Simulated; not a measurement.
Reactions of C2H7AlO2 (`C[O][AlH][O]C`).

Gas-phase electronic energies from the program, PBE0-D4/def2-TZVP geometries. CBS: MP2 limit from def2 TZ/QZ plus the TZ coupled-cluster correction, frozen cores. This one scheme is used for every species. DFT in def2-TZVPP. No spin–orbit coupling; open shells (•) take unrestricted orbitals. For Se outer-core shells are correlated without core-valence functions, which leaves a few kJ/mol of doubt a bond. Scalar relativity is left out up to krypton. Each species was taken in one conformer, which may not be the lowest.

```tsv
reaction	CCSD(T)/CBS(def2) (kcal/mol)
`C[O][AlH][O]C` + H₂S → `C[O][AlH][SH]` + CH₃OH	4.2
`C[O][AlH][O]C` + H₂Se → `C[O][AlH][SeH]` + CH₃OH	?
`C[O][AlH][O]C` + `BN` → `B[NH][AlH][O]C` + CH₃OH	?
`C[O][AlH][O]C` → `C[O][AlH2]` + `C=O`	58.1
`C[O][AlH][O]C` + `CF` → `C[O][AlH][CH2]F` + CH₃OH	37.9
`C[O][AlH][O]C` + NH₃ → `C[O][AlH][NH2]` + CH₃OH	10.4
`C[O][AlH][O]C` + `F[C](F)F`• → `C[O][Al][O]C`• + `FC(F)F`	-23.0
```

(1) Fill in the missing values. (Best estimate.)

Largest T1 diagnostic: 0.015, for `C=O`.

Answers

(1) Computed: `C[O][AlH][O]C` + H₂Se → `C[O][AlH][SeH]` + CH₃OH: +2.1 kcal/mol; `C[O][AlH][O]C` + `BN` → `B[NH][AlH][O]C` + CH₃OH: +14.8 kcal/mol.

Wall times of runs on species here: PBE0-D4/def2-TZVP vibrational analysis (13 runs), 2.9 s to 2.3 min each. They ran on 2 to 4 threads of AMD EPYC 7R13 or Arm Neoverse V2 (where recorded), plus one NVIDIA H100 GPU for one of the runs. Some shared hosts and GPUs; development build.
